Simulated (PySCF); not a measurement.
**Radial density of Po⁷¹⁺ (polonium, charge +71)**

BHandHLYP, [Ne] 3s2 3p1, 2P determinant. All numbers are calculated (PySCF 2.14, the non-relativistic Hamiltonian (point nucleus), in an uncontracted even-tempered set (16 s from 22 bohr⁻², ratio 2.5; 10 p from 29 bohr⁻², ratio 2.5; 4 d from 110 bohr⁻², ratio 2.7; 4 f from 160 bohr⁻², ratio 2.7)).

```tsv
r (bohr)	4πr²ρ (e/bohr)	4πr²(ρα − ρβ)
0.000283	0.4102	0.0000
0.000476	1.123	0.0000
0.000801	3.009	0.0000
0.00135	7.768	0.0001
0.00227	18.83	0.0009
0.00381	41.11	0.0070
0.00641	75.32	0.0455
0.0108	104.0	0.2515
0.0181	98.99	1.0498
0.0305	94.79	2.6303
0.0513	128.0	2.0072
0.0863	68.45	0.4122
0.145	27.33	7.6132
0.244	8.106	2.3305
0.411	0.1088	0.0214
```

A non-relativistic calculation at this Z misses sizeable relativistic shifts. Spin-orbit coupling, absent here, splits the open shell strongly.
